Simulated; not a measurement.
Neutral meitnerium, configuration [Rn] 5f14 6d7 7s2 (a chosen configuration; the ground configuration is not known).

Calculated with a radial shooting solver on a logarithmic mesh with Libxc functionals: scalar-relativistic Kohn-Sham, r2SCAN, spin-polarised, spherical densities, finite nucleus; open shells are filled with parallel spins first (spin-orbit coupling, left out, can overturn this in heavy ions); meta-GGA in the generalised Kohn-Sham scheme; Fermi nuclear charge, rms radius 6.02 fm (estimated from 0.836 A^(1/3) + 0.57 fm).

Energy parts (hartree):
total: -43594.9311
kinetic: 56391.7930
electron-nucleus: -115015.9799
Hartree: 15676.6232
exchange-correlation: -647.3675

Orbitals (lengths in bohr, moments of r in powers of bohr; <r^-3> diverges for s and p1/2; r(max) is where P^2 peaks; r(90%) holds 90 % of the orbital's charge):
\begin{tabular}{lrrrrr}
orbital & occ. & eigenvalue (hartree) & r(max) & r(90%) & <r^-3> \\ \hline
1s down & 1 & -6565.266 & 0.005667 & 0.0196 & - \\
1s up & 1 & -6565.266 & 0.005667 & 0.0196 & - \\
2s up & 1 & -1320.161 & 0.03617 & 0.0685 & - \\
2s down & 1 & -1320.156 & 0.03617 & 0.0685 & - \\
2p up & 3 & -1010.983 & 0.03305 & 0.0709 & 101900 \\
2p down & 3 & -1010.979 & 0.03305 & 0.0709 & 101900 \\
3s up & 1 & -351.6221 & 0.1042 & 0.166 & - \\
3s down & 1 & -351.6215 & 0.1042 & 0.166 & - \\
3p up & 3 & -268.5931 & 0.1118 & 0.182 & 26540 \\
3p down & 3 & -268.5923 & 0.1118 & 0.182 & 26540 \\
3d up & 5 & -215.0314 & 0.09258 & 0.173 & 2419 \\
3d down & 5 & -215.0286 & 0.09258 & 0.173 & 2419 \\
4s up & 1 & -99.01999 & 0.2311 & 0.344 & - \\
4s down & 1 & -99.01698 & 0.2311 & 0.344 & - \\
4p up & 3 & -72.06839 & 0.2561 & 0.386 & 7619 \\
4p down & 3 & -72.06643 & 0.2561 & 0.386 & 7618 \\
4d up & 5 & -51.57888 & 0.2588 & 0.407 & 652.8 \\
4d down & 5 & -51.57601 & 0.2588 & 0.407 & 652.8 \\
4f up & 7 & -32.14560 & 0.2192 & 0.402 & 152.5 \\
4f down & 7 & -32.14249 & 0.2192 & 0.402 & 152.5 \\
5s up & 1 & -24.83334 & 0.4637 & 0.675 & - \\
5s down & 1 & -24.82366 & 0.4637 & 0.675 & - \\
5p up & 3 & -16.01347 & 0.5269 & 0.780 & 2094 \\
5p down & 3 & -16.00573 & 0.5270 & 0.781 & 2093 \\
5d up & 5 & -8.64948 & 0.5806 & 0.902 & 157.4 \\
5d down & 5 & -8.64321 & 0.5807 & 0.902 & 157.3 \\
6s up & 1 & -4.19037 & 0.9350 & 1.42 & - \\
6s down & 1 & -4.16215 & 0.9331 & 1.41 & - \\
6p up & 3 & -1.93370 & 1.137 & 1.82 & 378.0 \\
5f up & 7 & -1.87176 & 0.6532 & 1.18 & 25.26 \\
6p down & 3 & -1.86947 & 1.131 & 1.80 & 389.3 \\
5f down & 7 & -1.85879 & 0.6530 & 1.18 & 25.39 \\
7s up & 1 & -0.33244 & 2.251 & 3.84 & - \\
7s down & 1 & -0.27576 & 2.323 & 4.09 & - \\
6d up & 5 & -0.25685 & 1.533 & 3.00 & 14.17 \\
6d down & 2 & -0.17773 & 1.527 & 3.19 & 13.68 \\
\end{tabular}

The highest occupied level is 6d down at -4.836 eV. Spin moment in Bohr magnetons: 3. The electron density at the nucleus is 3.074e+07 e/bohr^3 (large components only).

Time and hardware: the run behind this took 0.34 s of wall time on one thread (processor not recorded).
